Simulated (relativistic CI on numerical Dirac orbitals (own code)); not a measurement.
Line list: Electric-dipole lines, Mt¹⁰²⁺

Method of calculation: Dirac-Coulomb-Breit CI, orbitals from a KLI potential per configuration, model QED, unscaled Slater integrals (own radial code, finite nucleus).

Configuration list (outside the closed core 1s2): 2s2 2p3, 2s 2p4, 2p5, 2s2 2p2 3s, 2s2 2p2 3p, 2s2 2p2 3d, 2p4 3s, 2p4 3p, 2s 2p3 3s, 2p4 3d, 2s 2p3 3p, 2s2 2p2 4s, 2s2 2p2 4p, 2s 2p3 3d, 2s2 2p 3s2, 2s2 2p2 4d, 2s2 2p2 4f, 2s2 2p 3s 3p, 2s2 2p 3s 3d, 2s2 2p2 5s, 2s2 2p 3p2, 2s2 2p2 5p, 2s2 2p2 5d, 2s2 2p2 5f, 2s2 2p2 5g, 2s2 2p 3p 3d, 2s2 2p 3d2, 2s 2p2 3s2, 2s 2p3 4s, 2s 2p3 4p, 2s 2p2 3s 3p, 2s 2p3 4d, 2s 2p3 4f, 2s 2p2 3s 3d, 2s 2p2 3p2, 2s 2p2 3p 3d. Levels of other configurations are missing.

```csv
λ vac (Å),Lower,Upper,A (s⁻¹),gf,Branching (%)
0.3999,2s2 2p3 2P°_3/2 [1],2s2 2p2 3d 2D_3/2 [56],9.01e+15,8.64e-01,83.4
0.3999,2s2 2p3 2P°_3/2 [1],2s2 2p2 3d 2D_5/2 [55],1.09e+16,1.57e+00,95.3
0.5629,2s2 2p3 4S°_3/2 [2],2s2 2p2 3d 4P_5/2 [72],8.25e+15,2.35e+00,79.9
0.5632,2s2 2p3 2D°_5/2 [3],2s2 2p2 3d 2F_7/2 [73],1.19e+16,4.52e+00,100.0
0.5637,2s2 2p3 4S°_3/2 [2],2s2 2p2 3d 2P_3/2 [68],4.29e+15,8.17e-01,86.4
0.5639,2s2 2p3 2D°_5/2 [3],2s2 2p2 3d 2F_5/2 [69],3.37e+15,9.63e-01,57.3
0.5649,2s 2p4 4P_5/2 [5],2s 2p3 3d 4D°_7/2 [84],9.92e+15,3.80e+00,99.1
0.5651,2s 2p4 4P_5/2 [5],2s 2p3 3d 2D°_5/2 [83],5.59e+15,1.60e+00,82.6
0.5653,2s2 2p3 2P°_3/2 [1],2s2 2p2 3d 2D_5/2 [18],7.39e+15,2.12e+00,99.9
0.5654,2s2 2p3 2P°_1/2 [4],2s2 2p2 3d 2D_3/2 [76],6.69e+15,1.28e+00,88.1
0.5659,2s 2p4 2P_3/2 [7],2s 2p3 3d 2D°_5/2 [90],1.03e+16,2.97e+00,91.0
1.1872,2s2 2p3 2D°_5/2 [3],2s 2p4 2D_3/2 [13],1.09e+15,9.26e-01,68.6
1.1929,2s2 2p3 2P°_3/2 [1],2s 2p4 2P_3/2 [7],1.35e+15,1.15e+00,100.0
1.2004,2s 2p4 2P_3/2 [7],2p5 2P°_3/2 [15],1.33e+15,1.15e+00,66.3
1.2039,2s2 2p3 2D°_5/2 [3],2s 2p4 2D_5/2 [12],6.23e+14,8.12e-01,93.0
1.6056,2s2 2p2 3d 2D_3/2 [17],2s2 2p2 4f 2F°_5/2 [40],1.55e+15,3.59e+00,92.0
1.7106,2s2 2p2 3d 2D_5/2 [18],2s2 2p2 4f 2F°_7/2 [41],1.54e+15,5.40e+00,95.3
3.6495,2s2 2p2 4d 2D_5/2 [39],2s2 2p2 5f 2F°_7/2 [95],2.88e+14,4.59e+00,27.9
3.6725,2s2 2p2 4f 2F°_5/2 [40],2s2 2p2 5g 2G_7/2 [94],4.76e+14,7.70e+00,93.7
3.7598,2s2 2p2 4f 2F°_7/2 [41],2s2 2p2 5g 2G_9/2 [96],4.78e+14,1.01e+01,97.1
```

Terms are leading LS components. Brackets give the number of a level in order of energy, since labels repeat. The list gives strong lines, with weight on those to low levels, without lines whose two gauges differ by over a factor of 2.5, among the lowest 132 of 1461 levels, so that lines to higher ones, which can be the strongest, are missing. Levels whose partners in the same complex of configurations lie outside the list can be far off, and so can their lines. Rates are taken at the computed energies, electric ones in the length gauge.

At this charge energies of transitions that change n are usually good to better than 1 %, and those within a shell (Δn = 0) to a few per cent.

LS names give the leading component of a level, which can be under half, so a name can repeat, a term be missing and a line seem to break the LS rules.

Timing: the calculation behind this needed 3.8 s on one thread (processor not recorded).
